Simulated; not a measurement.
Consider the cleavage of the B–Si bond: `CB[SiH2][SiH2][AlH2]` + `NC=[Se]` → `CBNC=[Se]` + `[AlH2][SiH2][SiH3]`.

Computed with an electronic-structure code on PBE0-D4/def2-TZVP structures; ΔE is electronic, products minus reactants. CBS: MP2 limit from def2 TZ/QZ plus the TZ coupled-cluster correction, frozen cores. Functionals use def2-TZVPP. For Se outer-core shells are correlated without core-valence functions, which leaves a few kJ/mol of doubt a bond. Scalar relativity is left out up to krypton. One conformer a species, not always the lowest.

`CB[SiH2][SiH2][AlH2]`:

Z-matrix (Å, degrees):
```
C
B 1 1.563
H 1 1.095 2 113.0
H 1 1.103 2 115.8 3 -123.3
H 1 1.102 2 107.3 3 113.7
Si 2 2.002 1 118.4 3 138.7
H 2 1.198 1 117.5 3 -47.5
Si 6 2.353 2 101.1 1 55.8
H 6 1.488 2 117.7 1 -178.6
H 6 1.495 2 108.3 1 -54.4
Al 8 2.452 6 103.7 2 -44.8
H 8 1.492 6 109.6 2 -166.5
H 8 1.492 6 109.0 2 75.7
H 11 1.590 8 119.5 6 -72.6
H 11 1.589 8 121.2 6 110.2
```

`NC=[Se]`:

Cartesian coordinates in Å:
```
N -0.616 -0.202 -0.365
C 0.421 0.280 0.311
Se 1.950 -0.574 0.627
H -1.453 0.338 -0.506
H -0.567 -1.134 -0.747
H 0.264 1.292 0.680
```

`CBNC=[Se]`:

```xyz
11

C     1.077   -0.346   -1.096
B    -0.039   -0.930   -0.181
N    -0.821   -0.165    0.737
C    -0.750    1.164    0.986
Se   -1.756    2.048    2.141
H     1.287    0.720   -1.005
H     0.822   -0.552   -2.142
H     2.010   -0.893   -0.919
H    -0.305   -2.097   -0.211
H    -1.528   -0.632    1.291
H     0.004    1.683    0.401
```

`[AlH2][SiH2][SiH3]`:

Cartesian coordinates in Å:
```
Al -1.506 -0.835 -1.402
Si 0.547 0.332 -0.762
Si 0.729 0.384 1.573
H -1.502 -2.411 -1.601
H -2.867 -0.033 -1.560
H 0.565 1.745 -1.245
H 1.768 -0.344 -1.291
H 1.959 1.091 2.022
H -0.453 1.075 2.158
H 0.760 -1.005 2.109
```

CCSD(T)/CBS gives -130.4 kJ/mol.

(1) Another level gave -124.7 kJ/mol. Which?
A. BHLYP/def2-TZVPP
B. r2SCAN0/def2-TZVPP
C. r2SCAN-D4/def2-TZVPP
D. BHLYP-D4/def2-TZVPP

Largest T1 diagnostic among the species: 0.017.

## Answers

(1) B. r2SCAN0 -124.7, BHLYP -143.4, r2SCAN-D4 -120.5, BHLYP-D4 -133.4 kJ/mol.

In def2-TZVPP, CCSD(T) changes the Hartree–Fock value by +18.7 kJ/mol (the triples alone add +2.4 kJ/mol) and MP2 changes it by +15.6 kJ/mol. From BLYP to BHLYP (50 % exact exchange), in def2-TZVPP and without D4, ΔE moves by −3.9 kJ/mol.

CCSD(T)/CBS has its own doubt, a few kJ/mol and more with outer-core shells, so smaller differences from it don't rank the levels.

Wall times of runs on species here (6 to 15 atoms): PBE0-D4/def2-TZVPP single point (4 runs), 2.2 to 6 s each; BHLYP-D4/def2-TZVPP single point (4 runs), 2.2 to 9.6 s each; r2SCAN-D4/def2-TZVPP single point (4 runs), 3.4 to 8.5 s each; PBE0-D4/def2-TZVP relaxation (4 runs), 14 s to 1.9 min each; CCSD(T)/def2-TZVPP single point (4 runs), 32 s to 20 min each; PBE0-D4/def2-TZVP vibrational analysis (4 runs), 59 s to 7.5 min each. They ran on 2 to 4 threads of various Arm Neoverse and Intel Xeon processors (where recorded). Some hosts were shared, and the program was a development build.
